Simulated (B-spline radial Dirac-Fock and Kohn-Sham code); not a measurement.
How the levels of seaborgium move as electrons are removed

Model: ΔSCF Dirac-Fock with Breit, self-energy and vacuum polarisation, finite nucleus, configuration average. Program: a radial B-spline solver. Each ion is free and in its tabulated ground configuration. Correlation energy is missing from these numbers.

Reference: Sg⁸⁷⁺, [Ar] 3d1, with K 173141.4 eV, L1 40963.8 eV, L2 40008.7 eV, M1 15940.7 eV. Shifts from it, in eV (a dash: the subshell is empty, belongs to an open shell averaged over j, or its hole state is left out as unreliable):

```tsv
ion	configuration	K	L1	L2	M1
Sg⁸⁸⁺	[Ne] 3s2 3p6	+289.8	+278.8	+283.7	+209.7
Sg⁸⁹⁺	[Ne] 3s2 3p5	+621.8	+552.0	+565.3	+400.3
Sg⁹⁰⁺	[Ne] 3s2 3p4	+956.3	+826.8	+848.9	+591.9
Sg⁹¹⁺	[Ne] 3s2 3p3	+1293.2	+1103.3	–	+784.4
Sg⁹²⁺	[Ne] 3s2 3p2	+1632.6	+1381.5	+1420.0	+977.9
Sg⁹³⁺	[Ne] 3s2 3p1	+1974.6	+1661.4	+1709.1	+1172.3
```

Values without a named source are computed, but for edge energies of neutral atoms, which are taken from tables.
